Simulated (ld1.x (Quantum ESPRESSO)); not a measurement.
## PBE TM dataset for I (Z = 53), scalar-relativistic all-electron reference.

ld1.x (Quantum ESPRESSO) 7.5 was run on this input:

```
&input
   title='I', zed=53., rel=1, dft='PBE', iswitch=3,
   config='[Kr] 4d10 5s2 5p5',
   nld=3, rlderiv=1.65, eminld=-6.0, emaxld=5.0, deld=0.02
 /
 &inputp
   pseudotype=2, tm=.true., lloc=0,
   nlcc=.false.,
   file_pseudopw='I.UPF', file_wfcaegen='ae.wfc', file_wfcncgen='nc.wfc', file_beta='beta', file_chi='chi'
 /
3
5P  2  1   5.00   0.00  0.90  0.90  0.0
4D  3  2  10.00   0.00  1.40  1.40  0.0
5S  1  0   2.00   0.00  1.50  1.50  0.0
 &test
   configts(1)='4d10 5s2 5p5'
 /
```

Command:

```bash
ld1.x < I.in > I.out
```

Resulting log (shortened: banner, matrices, multipoles, cross overlaps and the repeated all-electron block are left out):

```
[... start of the log left out ...]
       Setting wfc to zero for this iteration
       (This warning will only be printed once per wavefunction)

     Message from routine run_pseudo:
     Warning: convergence not achieved
     Computing logarithmic derivative in   1.64621
     Computing the partial wave expansion
       no projector for channel:   0
     R is outside the sphere for l=    1 j= 0.00
     R is outside the sphere for l=    2 j= 0.00

     ---------------------- Testing the pseudopotential ----------------------

     I
     scalar relativistic calculation

     atomic number is 53.00   valence charge is 17.00
     dft =PBE   lsd =0 sic =0 latt =0  beta=0.20 tr2=1.0E-14
     mesh =1247 r(mesh) =  99.95380 xmin = -7.00 dx = 0.01250

     n l     nl             e AE (Ry)        e PS (Ry)    De AE-PS (Ry)
     3 2     4D   1(10.00)       -3.69545       -0.00412       -3.69133  !
     1 0     5S   1( 2.00)       -1.27940       -0.00000       -1.27940  !
     2 1     5P   1( 5.00)       -0.52079       -0.00361       -0.51719  !

     eps = 7.4E-01  iter =201

     Etot =  -14232.800439 Ry,   -7116.400219 Ha, -193647.115053 eV
     Etotps =    -4.832619 Ry,      -2.416310 Ha,     -65.751132 eV

     Ekin =      35.160631 Ry,      17.580316 Ha,     478.384760 eV
     Encl =     -42.100657 Ry,     -21.050329 Ha,    -572.808626 eV
     Ehrt =       5.771343 Ry,       2.885671 Ha,      78.523121 eV
     Ecxc =      -3.663936 Ry,      -1.831968 Ha,     -49.850388 eV

     ---------------------- End of pseudopotential test ----------------------
```

The run took about 1.8 s on one core of a shared server CPU.
